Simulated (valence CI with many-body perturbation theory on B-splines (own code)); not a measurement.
Values are calculated unless marked as measured or tabulated.
## A CI+MBPT run for Hs¹⁰³⁺

The program does CI of the valence electrons with many-body perturbation theory for a frozen closed Dirac-Fock core.

Command, and the settings that its task file holds:

```sh
python run_cv.py task.json out
```

```
atom Hs  Z=108  mass_number=269  rms_radius_fm=5.9666
core [He]
valence 2s3
avg = 1
basis = S
breit = 1
cap = 10000
capref = 1200
cscale = 1
de = 0.0
dress = 0
eps = 2e-08
extrap = 1
h = 0.27
hh = 1
l2 = 3
lcore = 6
maxit = 60
n2 = 5
natural = 1
nlev = 20
nno = [3, 3, 3, 2, 1]
nroot = 26
nsp = [3, 3, 2, 1, 0]
pt2 = 1
qed = 1
rpa = 1
s1 = 1
s2 = 1
s3 = 1
screen = 1
tol = 2e-05
whole = 1
```

What became of the run, and why?

It gave no result: a shell was given more electrons than it holds. The program said: "a valence shell holds more than 4l+2 electrons".
